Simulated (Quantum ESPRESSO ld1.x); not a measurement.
All-electron atom: Es in [Rn] 5f11 7s2 (the NIST ground configuration). Calculated with ld1.x of Quantum ESPRESSO 7.5: Dirac Kohn-Sham, PBE, spin-unpolarised, spherical densities, point nucleus; open shells fill j = l - 1/2 first.

Normalised radial functions P(r) = r R(r) (large component), r in bohr:

| r | 5d3/2 | 6s1/2 |
|---|---|---|
| 0.00297 | 0.0012 | 0.1393 |
| 0.00409 | 0.0026 | 0.1460 |
| 0.005678 | 0.0054 | 0.1392 |
| 0.00782 | 0.0114 | 0.1113 |
| 0.01077 | 0.0237 | 0.0551 |
| 0.01483 | 0.0486 | -0.0308 |
| 0.02059 | 0.0978 | -0.1342 |
| 0.02835 | 0.1826 | -0.2076 |
| 0.03904 | 0.3119 | -0.1883 |
| 0.05377 | 0.4644 | -0.0302 |
| 0.07404 | 0.5539 | 0.2042 |
| 0.1028 | 0.4172 | 0.2925 |
| 0.1415 | -0.0432 | 0.0293 |
| 0.1949 | -0.6150 | -0.3613 |
| 0.2684 | -0.7282 | -0.2878 |
| 0.3726 | 0.0005 | 0.3362 |
| 0.5132 | 1.0024 | 0.5643 |
| 0.7067 | 1.3563 | -0.1318 |
| 0.9732 | 0.9274 | -0.9374 |
| 1.34 | 0.3668 | -1.0023 |
| 1.861 | 0.0786 | -0.5405 |
| 2.562 | 0.0088 | -0.1652 |
| 3.529 | 0.0004 | -0.0267 |
| 4.859 | 0.0000 | -0.0019 |
| 6.746 | 0.0000 | 0.0000 |
| 9.289 | 0.0000 | 0.0000 |
| 12.79 | 0.0000 | 0.0000 |

5d3/2: eigenvalue -138.59 eV, 2 radial nodes at r = 0.138, 0.373 bohr, <r> = 0.743 bohr, 90 % of the charge inside 1.08 bohr. 6s1/2: eigenvalue -57.720 eV, 5 radial nodes at r = 0.0134, 0.0561, 0.145, 0.316, 0.676 bohr, <r> = 1.28 bohr, 90 % of the charge inside 1.82 bohr.

Cost: the run behind this took 1 s of wall time on one thread (processor not recorded).
